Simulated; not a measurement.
Reactions of C2H7GeNSi, SMILES `C[SiH]([GeH3])C#N`.

Computed with an electronic-structure code on PBE0-D4/def2-TZVP structures; ΔE is electronic, products minus reactants. CCSD(T)/CBS is the MP2 limit (def2-TZVPP, def2-QZVPP) plus CCSD(T) − MP2 in def2-TZVPP, frozen cores. This one scheme is used for every species. DFT in def2-TZVPP. For Ge outer-core shells are correlated without core-valence functions, which leaves a few kJ/mol of doubt a bond. Scalar relativity is left out up to krypton. Each species was taken in one conformer, which may not be the lowest.

| reaction | PBE0-D4 (kcal/mol) | r2SCAN-D4 (kcal/mol) | ωB97X-V (kcal/mol) | CCSD(T)/CBS(def2) (kcal/mol) |
| --- | --- | --- | --- | --- |
| `C[SiH]([GeH3])C#N` + `[CH3][Ge]([OH])([F])[Cl]` → `[OH][Ge]([F])([Cl])[GeH3]` + `C[SiH](C)C#N` | -3.8 | -4.1 | -4.1 | -3.4 |
| `C[SiH]([GeH3])C#N` + `F[SiH](F)Cl` → `C[SiH](F)[GeH3]` + `N#C[SiH](F)Cl` | 9.7 | 9.7 | 9.2 | 9.5 |
| `C[SiH]([GeH3])C#N` + `[NH2][GeH3]` → `[GeH3][NH][GeH3]` + `C[SiH2]C#N` | 5.2 | 4.2 | 2.1 | 2.1 |
| `C[SiH]([GeH3])C#N` + `C=CCC` → `C[SiH](C)[GeH3]` + `C=CCC#N` | 1.8 | 2.3 | 2.8 | 3.6 |
| `C[SiH]([GeH3])C#N` + CH₃OH → `CO[SiH](C)[GeH3]` + `C#N` | -9.1 | -10.5 | -10.7 | -10.9 |
| `C[SiH]([GeH3])C#N` + `C[SiH](N)N` → `C[SiH](N)NC#N` + `C[SiH2][GeH3]` | 13.8 | 14.8 | 15.4 | 18.8 |
| `C[SiH]([GeH3])C#N` + `N[SiH](O)F` → `O[SiH](F)[NH][GeH3]` + `C[SiH2]C#N` | 4.7 | 3.7 | 1.6 | 2.0 |
| `C[SiH]([GeH3])C#N` + `N[SiH2]SS` → `N[SiH2][S][GeH3]` + `C[SiH](S)C#N` | -29.5 | -30.6 | -31.1 | -31.3 |
| `C[SiH]([GeH3])C#N` + `O[SiH3]` → `[SiH3][O][GeH3]` + `C[SiH2]C#N` | -1.5 | -3.4 | -5.4 | -4.4 |
| `C[SiH]([GeH3])C#N` + NH₃ → `[NH2][GeH3]` + `C[SiH2]C#N` | 7.5 | 6.3 | 4.4 | 5.4 |

Largest T1 diagnostic: 0.014, for `C#N`.

Wall-clock times of runs on species here (3 to 15 atoms): PBE0-D4/def2-TZVPP single point (27 runs), 0.3 to 12 s each on 2 to 8 threads, plus one NVIDIA H100 GPU for one of the runs; PBE0-D4/def2-TZVP vibrational analysis (23 runs), 3.6 s to 6.4 min each on 2 to 8 threads, plus one NVIDIA H100 GPU for 3 of the runs. They ran on various AMD EPYC, Arm Neoverse and Intel Xeon processors (where recorded). Some hosts and some GPUs were shared with other jobs. The program was a development build.
